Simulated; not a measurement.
Computed with an electronic-structure code on PBE0-D4/def2-TZVP structures; ΔE is electronic, products minus reactants. CCSD(T)/CBS adds triple-zeta CCSD(T) − MP2 to the extrapolated MP2 energy (def2 sets, frozen cores). Functionals use def2-TZVPP. B3LYP here is the variant with VWN-RPA as its local correlation; programs differ in this. Each species was taken in one conformer, which may not be the lowest. Close contacts that the SMILES don't draw, and that count in the energies: Al···S 2.63 Å in `C[SiH](S)[AlH][OH]`.

Consider the redistribution: `C[SiH2]BS` + `C[SiH2][AlH][OH]` → `B[SiH2]C` + `C[SiH](S)[AlH][OH]`.

Task: Is it downhill or uphill in electronic energy at CCSD(T)/CBS, and by how much? (Best estimate.)

Result: The calculation gave: Uphill: ΔE = +57.9 kJ/mol.

Task: What do these levels give: r2SCAN-D4, B3LYP-D4, ωB97M-V, B2PLYP, PBE0, B3LYP, HF/def2-TZVPP, CCSD/def2-TZVPP, CCSD(T)/def2-TZVPP, MP2/def2-QZVPP, SCS-MP2/def2-QZVPP, HF/CBS(def2)? (Estimate.)

Result: Computed: r2SCAN-D4 56.4, B3LYP-D4 61.4, ωB97M-V 54.2, B2PLYP 63.8, PBE0 60.1, B3LYP 66.6, HF/def2-TZVPP 62.0, CCSD/def2-TZVPP 61.0, CCSD(T)/def2-TZVPP 61.0, MP2/def2-QZVPP 55.7, SCS-MP2/def2-QZVPP 57.2, HF/CBS(def2) 61.7 kJ/mol.

Largest T1 diagnostic among the species: 0.014.

From PBE to PBE0 (25 % exact exchange), in def2-TZVPP and without D4, ΔE moves by −3.5 kJ/mol. The D4 term adds −5.2 kJ/mol with B3LYP and −2.7 kJ/mol with PBE0; it sums over pairs of atoms, weighted by their polarisabilities, and B3LYP, whose exchange is more repulsive, gets the larger term.

Wall times of runs on species here (10 to 12 atoms): PBE0-D4/def2-TZVPP single point (4 runs), 2.1 to 4.2 s each on 2 to 4 threads; B97M-V/def2-TZVPP single point (3 runs), 8 to 9 s each on 2 threads; MP2/def2-QZVPP single point (4 runs), 17 to 30 s each on 2 to 4 threads; CCSD(T)/def2-TZVPP single point (4 runs), 36 s to 4.4 min each on 2 to 4 threads. They ran on various AMD EPYC, Arm Neoverse and Intel Xeon processors. The hosts were shared with other jobs. The program was a development build.
